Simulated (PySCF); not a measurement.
Electronic absorption of C3H8Si2

C3H8Si2.
Geometry (GFN2-xTB, Å), atoms numbered from 1 in this order:
```xyz
13
C3H8Si2 angstrom
C      2.3239    1.7946    0.4547
C      1.7988    0.7133    0.4542
Si     0.9832   -0.9477    0.4215
C     -0.5242   -0.8381   -0.7331
Si    -1.9217    0.3100   -0.1540
H      2.7829    2.7418    0.4568
H      1.9609   -1.9213   -0.0904
H      0.5788   -1.3039    1.7872
H     -0.1877   -0.5096   -1.7175
H     -0.9295   -1.8412   -0.8730
H     -3.0245    0.2593   -1.1211
H     -2.4162   -0.1410    1.1499
H     -1.4290    1.6843   -0.0529
```

Theory: PySCF 2.14.0, density-fitted response routines, TDDFT CAM-B3LYP/def2-SVPD, vertical, gas phase, core orbitals frozen in the response.

| state | E (eV) | λ (nm) | f | main configurations (H = HOMO, L = LUMO) |
| --- | --- | --- | --- | --- |
| S1 | 6.14 | 201.9 | 0.0001 | H→L+1 (32%), H-1→L (29%) |
| S2 | 6.39 | 194.1 | 0.0020 | H-1→L+1 (31%), H→L (22%), H→L+1 (11%) |
| S3 | 6.39 | 194.0 | 0.0027 | H→L+1 (31%), H-1→L (21%), H-1→L+1 (10%) |
| S4 | 7.79 | 159.2 | 0.141 | H→L (47%), H-2→L (28%) |
| S5 | 7.95 | 155.9 | 0.011 | H-1→L+2 (41%), H→L+2 (14%), H-1→L+3 (13%) |
| S6 | 7.97 | 155.5 | 0.018 | H→L+2 (34%), H-1→L+2 (16%), H-2→L (12%) |
| S7 | 8.26 | 150.2 | 0.075 | H-3→L (29%), H-1→L (11%), H-1→L+4 (10%) |
| S8 | 8.28 | 149.7 | 0.029 | H-2→L+1 (38%), H→L+4 (13%), H→L+1 (11%) |

Triplets, Tamm–Dancoff:

| state | E (eV) | λ (nm) | main configurations (H = HOMO, L = LUMO) |
| --- | --- | --- | --- |
| T1 | 5.08 | 244.0 | H-1→L+1 (35%), H→L (20%) |
| T2 | 5.55 | 223.5 | H→L+1 (33%), H-1→L (24%), H-1→L+4 (10%) |
| T3 | 5.55 | 223.5 | H-1→L+1 (38%), H→L (21%), H→L+4 (9%) |

The lowest singlet comes at 202 nm (593 kJ/mol) in the ultraviolet; it is dark (f under 0.0005); its leading configuration is HOMO→LUMO+1 (32%). The strongest level in the table is S4 at 7.79 eV (159 nm, f = 0.141). S2/S3 lie within about 0.01 eV of each other. Löwdin shares by element: HOMO carbon 77%, silicon 8% or more; LUMO silicon 31%, carbon 26% or more (atoms not listed hold the other 42%). Orbital energies (eV): HOMO-3 -10.71, HOMO-2 -10.33, HOMO-1 -9.58, HOMO -9.50, LUMO 0.80, LUMO+1 1.14, LUMO+2 1.32. The listed states span 2.14 eV, and the widest gap between neighbours is 1.40 eV (S3 to S4). Weighted by f, the mean energy of these states is 7.96 eV. The window holds the lowest 8 singlets.

On one thread of an Intel Xeon Platinum 8488C, shared host with 96 logical CPUs at a one-minute load of 60, this took 29 s (with the writing of density and orbital grids) and 0.75 GiB of memory at its peak.

One conformer stands for the species.
